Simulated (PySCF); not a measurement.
**A series of derivatives of C=NC[SiH2][SiH2]O**

Parent skeleton `[CH2:1]=[N:2][CH2:3][SiH2:4][SiH2:5][OH:6]`; one hydrogen on atom 5 is replaced by X. Hydrogens on one atom are averaged.

- shielding tensors at PBE0/pcSseg-1 (GIAO)
- coordinates at the GFN2-xTB level
- program: PySCF 2.14.0 with density-fitted response routines
- one computed conformer, one averaged value for each set of equivalent atoms, relativity neglected, gas phase

Shifts are taken against calculated references (same method and geometry level): ¹³C (σ = 186.93 ppm), ²⁹Si (σ = 349.16 ppm), ¹H (σ = 31.72 ppm) against TMS; ¹⁵N (σ = 267.73 ppm) against NH3; ¹⁷O (σ = 336.08 ppm) against H2O.

Parent (X = H): C1 155.2, N2 387.3, C3 54.4, Si4 -74.3, Si5 -36.5, O6 6.9, H(C1) 7.35, H(C3) 4.04, H(Si4) 3.81 ppm. Effects are Δδ = δ(X) − δ(H), positive for deshielding.

Known members:
```
      X    C1     N2    C3    Si4    Si5     O6  H(C1)  H(C3)  H(Si4)
NHCOCH3  -3.0   +7.0  +6.4  -11.6  +15.9  +45.2  -0.16  -0.58   +0.31
    CHO  -1.3  +14.6  -1.6   +3.6   +7.6  -11.4  +0.05  -0.28   +0.17
   OCH3  -1.1   +6.9  -2.3   -1.4  +21.6  +57.4  -0.11  -0.21   -0.17
CH2SiH3  -0.4   +2.3  -1.2   -0.6  +23.2  +32.5  -0.01  -0.08   -0.01
  COCH3  -1.6  +13.8  -1.5   +6.2   +2.8  -12.0  +0.02  -0.26   +0.15
```

Four more derivatives gave (Δδ, ppm):
```
compound    C1     N2    C3    Si4    Si5     O6  H(C1)  H(C3)  H(Si4)
       1  -3.3  +22.0  -4.4  +11.2  +29.0  +26.6  -0.04  -0.51   -0.05
       2  +0.6   -2.2  +0.1   +1.5   +4.8  +23.0  +0.03  +0.06   +0.07
       3  +1.8   -4.5  -0.6   +2.0  -10.5  +28.4  +0.03  +0.04   +0.12
       4  -0.4   +1.1  -1.0   -0.2   +8.8  +16.6  +0.01  -0.07   -0.04
```

**Question.** Their substituents are CN, COOH, NHSiH3, vinyl. Which is which?

**Answer.** 1: X = NHSiH3 (C=NC[SiH2][Si@@H](O)N[SiH3]); 2: X = COOH (C=NC[SiH2][Si@H](O)C(=O)O); 3: X = CN (C=NC[SiH2][Si@H](O)C#N); 4: X = vinyl (C=C[Si@H](O)[SiH2]CN=C).

Unscaled 17O shifts of doubly bonded oxygen tend to come out too high, by tens of ppm or more. Experimental scales use liquid or dissolved standards, which lie at an offset from isolated NH3 (liquid NH3: subtract about 20 ppm) and H2O (liquid H2O: subtract about 36 ppm). Unscaled 15N shifts of sp2 nitrogen come out 20 to 40 ppm too high even then.

Time and hardware: 10 timed runs behind this (PBE0/pcSseg-1 NMR shielding; inputs of 15 to 22 atoms) needed 16 to 72 s of wall time each (median 50 s), on one thread of Arm Neoverse V1 or Arm Neoverse V2. The hosts were shared with other jobs, which can slow a run.
